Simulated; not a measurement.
Results of a calculation; reference values are marked as such.
Species: the thulium ion Tm7+. Configuration: [Kr] 4d10 4f11 5s2 5p3. Level of theory: scalar-relativistic Kohn-Sham, revPBE, spin-polarised, spherical densities, point nucleus; open shells are filled with parallel spins first (spin-orbit coupling, left out, can overturn this in heavy ions) (a radial shooting solver on a logarithmic mesh with Libxc functionals).

Radial electron density D(r) = 4 pi r^2 rho(r):

r (bohr),D(r) (e/bohr),spin D(r)
0.001452,10.15,-0.0000932
0.001663,12.47,-0.000106
0.001905,15.25,-0.000117
0.002183,18.56,-0.000122
0.002501,22.45,-0.000114
0.002865,26.99,-0.0000844
0.003283,32.21,-0.0000162
0.003761,38.12,0.000116
0.004309,44.68,0.000352
0.004976,52.23,0.000783
0.005701,59.75,0.00146
0.006531,67.39,0.00253
0.007483,74.80,0.00420
0.008573,81.53,0.00676
0.009822,87.11,0.0106
0.01125,91.07,0.0162
0.01289,93.06,0.0242
0.01477,92.93,0.0353
0.01706,90.75,0.0515
0.01954,87.49,0.0713
0.02239,84.25,0.0959
0.02565,82.47,0.124
0.02939,83.59,0.154
0.03367,88.53,0.181
0.03858,97.14,0.200
0.0442,107.9,0.201
0.05063,117.9,0.180
0.05848,124.2,0.131
0.067,123.5,0.0695
0.07676,116.3,0.0159
0.08794,105.8,0.00428
0.1007,97.08,0.0682
0.1154,94.82,0.223
0.1322,99.95,0.447
0.1515,108.2,0.690
0.1736,112.0,0.904
0.2005,104.5,1.12
0.2297,87.19,1.43
0.2631,67.43,2.02
0.3015,54.51,2.96
0.3454,52.60,4.05
0.3957,57.93,4.92
0.4533,62.32,5.17
0.5194,59.78,4.76
0.595,50.15,4.06
0.6872,36.88,3.59
0.7873,25.95,3.69
0.902,18.35,4.16
1.033,13.43,4.50
1.184,9.813,4.29
1.356,6.664,3.46
1.554,3.953,2.30
1.78,1.965,1.24
2.04,0.7969,0.535
2.356,0.2392,0.170
2.699,0.05860,0.0436
3.092,0.01055,0.00814
3.543,0.001338,0.00106
4.059,0.0001142,0.0000911

D(r) has 4 maxima, at r = 0.0136, 0.0618, 0.172, 0.464 bohr, and minima at 0.0263, 0.112, 0.329 bohr, inside which lie 1.92, 11.08, 29.60 electrons.

Time and hardware: the run behind this needed 0.25 s (wall time) on one thread (processor not recorded).
